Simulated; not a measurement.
**Molecular dynamics of H₁₄SO₆**

Input file:

```yaml
accuracy: low
crystal:
  lattice:
    - [6.214465, 0.0, 0.0]
    - [0.0, 6.214465, 0.0]
    - [0.0, 0.0, 6.214465]
  atoms:
    - { symbol: O, position: [0.4956017, -0.0113162, 0.6700509] }
    - { symbol: H, position: [0.4451317, 0.00887569, 0.81722244] }
    - { symbol: H, position: [0.55349872, 0.12830815, 0.62902836] }
    - { symbol: O, position: [1.1132491, 0.5000536, 0.69002905] }
    - { symbol: H, position: [1.03199552, 0.6237977, 0.74093034] }
    - { symbol: H, position: [1.01271303, 0.41512224, 0.59919242] }
    - { symbol: O, position: [0.24880762, 0.17541806, 0.12356912] }
    - { symbol: H, position: [0.25586733, 0.29942588, 0.0270823] }
    - { symbol: H, position: [0.14953459, 0.06976417, 0.05707919] }
    - { symbol: O, position: [-0.01870067, 0.82465482, 0.11943532] }
    - { symbol: H, position: [0.10644936, 0.76760247, 0.2049846] }
    - { symbol: H, position: [-0.10122781, 0.90675049, 0.2253658] }
    - { symbol: O, position: [0.90484833, 0.22770211, 0.409422] }
    - { symbol: H, position: [1.04336053, 0.21737794, 0.3295807] }
    - { symbol: H, position: [0.80949841, 0.29651561, 0.3011963] }
    - { symbol: O, position: [0.32638846, 0.69072397, 0.35025917] }
    - { symbol: H, position: [0.39184554, 0.81252268, 0.42756909] }
    - { symbol: H, position: [0.26605622, 0.60520228, 0.47247441] }
    - { symbol: S, position: [0.65938398, 0.42720705, 1.00152046] }
    - { symbol: H, position: [0.78022402, 0.60740485, 1.03831853] }
    - { symbol: H, position: [0.81581962, 0.33949126, 0.87797651] }
basis:
  ecutwfc: 420.0
kpoints:
  mp_grid: { grid: [1, 1, 1] }
hamiltonian:
  xc: pbe
scf:
  occupations: { method: fermi_dirac, width: 0.02 }
  lower_state_search: "off"
md:
  timestep: 0.75
  n_steps: 300
  ensemble: nvt_langevin
  temperature: 700.0
  initial_velocities: maxwell_boltzmann
  seed: 298131
  friction: 0.02
  masses: [{ species: H, mass: 2.014 }]
```

Run as:

```bash
$ dft run input.yaml --threads 1 --pin off --max-ram 3072MiB --backend cpu --events-out ev --progress --plain --runs-dir out
```

It starts from a partly relaxed structure (largest force component 0.31 eV/Å).

Output, in part (step lines):

```
md step     0: t =     0.00 fs  T =   666.7 K  F+E_penalty+E_count = -4531.50741452 eV  E_kin = 1.809640 eV  (8 SCF iters)
md step     1: t =     0.75 fs  T =   639.6 K  F+E_penalty+E_count = -4531.45870705 eV  E_kin = 1.736055 eV  (8 SCF iters)
md step     2: t =     1.50 fs  T =   587.2 K  F+E_penalty+E_count = -4531.33410179 eV  E_kin = 1.594003 eV  (8 SCF iters)
md step     3: t =     2.25 fs  T =   526.0 K  F+E_penalty+E_count = -4531.19229023 eV  E_kin = 1.427688 eV  (7 SCF iters)
md step     4: t =     3.00 fs  T =   463.2 K  F+E_penalty+E_count = -4531.06923603 eV  E_kin = 1.257467 eV  (7 SCF iters)
md step     5: t =     3.75 fs  T =   475.1 K  F+E_penalty+E_count = -4530.98573466 eV  E_kin = 1.289715 eV  (6 SCF iters)
md step     6: t =     4.50 fs  T =   466.7 K  F+E_penalty+E_count = -4530.95786621 eV  E_kin = 1.266848 eV  (7 SCF iters)
md step     7: t =     5.25 fs  T =   512.0 K  F+E_penalty+E_count = -4530.97299564 eV  E_kin = 1.389822 eV  (6 SCF iters)
[... lines left out ...]
md step   299: t =   224.25 fs  T =   566.0 K  F+E_penalty+E_count = -4530.56880819 eV  E_kin = 1.536478 eV  (7 SCF iters)
md step   300: t =   225.00 fs  T =   614.1 K  F+E_penalty+E_count = -4530.64650122 eV  E_kin = 1.666889 eV  (8 SCF iters)
```

The steps, from the saved trajectory:

```tsv
time (fs)	T (K)	potential energy less start (eV)
0.0	667	0.000
7.5	555	0.602
15.0	552	1.025
22.5	495	1.473
30.0	530	1.364
37.5	681	1.532
45.0	718	1.227
52.5	614	1.714
60.0	685	1.567
67.5	578	2.189
75.0	677	1.839
82.5	685	1.991
90.0	1009	1.460
97.5	976	1.654
105.0	925	1.745
112.5	827	2.457
120.0	829	2.004
127.5	657	2.226
135.0	665	2.044
142.5	810	1.760
150.0	888	1.289
157.5	900	1.221
165.0	788	1.168
172.5	735	1.138
180.0	730	1.150
187.5	672	1.286
195.0	600	1.165
202.5	667	0.898
210.0	586	1.254
217.5	659	1.043
225.0	614	0.861
```

All steps were run. A run of 0.23 ps of so small a system gives no equilibrium averages. Limits of this set-up: coarse k mesh, low accuracy level.

Mean squared displacements from the first frame to the last, about the centre of mass: O 0.78 Å², H 1.57 Å², S 0.77 Å².

Last frame:

```xyz
21
Lattice="6.2145 0.0000 0.0000 0.0000 6.2145 0.0000 0.0000 0.0000 6.2145" Properties=species:S:1:pos:R:3
O 3.780 1.321 4.325
H 3.347 0.842 5.063
H 3.852 2.247 4.732
O 7.339 2.489 4.976
H 8.140 1.966 4.859
H 6.606 1.856 4.767
O 2.522 0.539 0.333
H 2.610 0.828 1.242
H 1.647 0.011 0.387
O 0.223 5.401 1.236
H 0.988 5.157 1.787
H -0.138 6.196 1.761
O 5.665 1.080 2.723
H 5.580 1.958 2.396
H 5.042 0.907 3.445
O 2.406 4.500 3.019
H 3.050 3.963 2.430
H 1.810 3.799 3.396
S 4.179 3.723 6.722
H 5.116 4.568 7.331
H 4.998 2.683 6.813
```

Run time: 6.3 min on 1 thread of Arm Neoverse V1 (shared host), peak memory 0.33 GiB.
